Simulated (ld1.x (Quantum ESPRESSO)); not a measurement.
**Scattering properties, RRKJ potential for mendelevium (Md)**

mendelevium, norm-conserving RRKJ (Kleinman–Bylander form), made with ld1.x (Quantum ESPRESSO) 7.5 (LDA (PZ), scalar-relativistic). Core [Xe] 4f14 5d10, reference 5f13 6s2 6p6 6d0 7s2 7p0. Waves: 6p (bound): rc 2.00 bohr; 6d (bound, empty): rc 3.60 bohr; 5f (bound): rc 1.25 bohr; 6s (bound): rc 1.85 bohr. Local part: the s channel. Core correction: none. rho0 = 0.01.

Occupied shells without a wave of their own: 7s. They enter only through the test configuration that unscreens the potential.

The phase is arctan(r·u′/u) with u = r·R(r), unwrapped; energies in Ry, scanned from -7 to 5 Ry. A pole is an energy at which the radial function vanishes at the test radius. The pseudo phase is shifted by a multiple of π to meet the all-electron one at the reference energy, and phase errors are pseudo minus all-electron; the curves can meet again beyond the range given. Levels narrower than the energy grid can be missing from the lists of poles.

Question: For each channel, where are the poles, and over which energies does the pseudopotential scatter like the atom?

Answer:

```json
{"channel": "s", "radius (bohr)": "3.92", "reference energy (Ry)": "-4.58", "poles, all-electron": "-4.56, 0.35, 4.20", "poles, pseudo": "-4.56, 0.09, 3.11", "unbroken range about the reference energy with phases within 0.05 rad": "below -0.8", "phase error 1 Ry above the reference energy (rad)": "-0.000"}
{"channel": "p", "radius (bohr)": "3.92", "reference energy (Ry)": "-1.87", "poles, all-electron": "-1.86, 1.41", "poles, pseudo": "-1.86, 1.33", "unbroken range about the reference energy with phases within 0.05 rad": "below 0.0", "phase error 1 Ry above the reference energy (rad)": "-0.001"}
{"channel": "d", "radius (bohr)": "3.92", "reference energy (Ry)": "-0.04", "poles, all-electron": "0.32, 3.14", "poles, pseudo": "0.32, 3.40", "unbroken range about the reference energy with phases within 0.05 rad": "below 1.1", "phase error 1 Ry above the reference energy (rad)": "+0.022"}
{"channel": "f", "radius (bohr)": "3.92", "reference energy (Ry)": "-0.41", "poles, all-electron": "-0.41, 2.15", "poles, pseudo": "-0.41, 2.11", "unbroken range about the reference energy with phases within 0.05 rad": "below 3.2", "phase error 1 Ry above the reference energy (rad)": "-0.005"}
```

The potential misses its own reference levels by up to 0.9 eV.

Phases in the p channel:

```
E (Ry)  all-electron  pseudo
 -7.00         1.472   1.472
 -6.48         1.468   1.468
 -5.96         1.463   1.463
 -5.44         1.458   1.458
 -4.92         1.452   1.452
 -4.40         1.444   1.444
 -3.88         1.435   1.435
 -3.36         1.423   1.423
 -2.84         1.408   1.408
 -2.32         1.383   1.383
 -1.80        -1.713  -1.713
 -1.28        -1.808  -1.808
 -0.76        -1.898  -1.899
 -0.24        -2.164  -2.173
  0.28        -3.780  -3.843
  0.80        -4.535  -4.553
  1.32        -4.695  -4.709
  1.84        -4.783  -4.804
  2.36        -4.879  -4.929
  2.88        -5.095  -5.398
  3.40        -6.606  -7.381
  3.92        -7.576  -7.697
  4.44        -7.731  -7.789
  4.96        -7.797  -7.840
```

Run time: the calculation behind this took 4.2 s on one thread (processor not recorded).
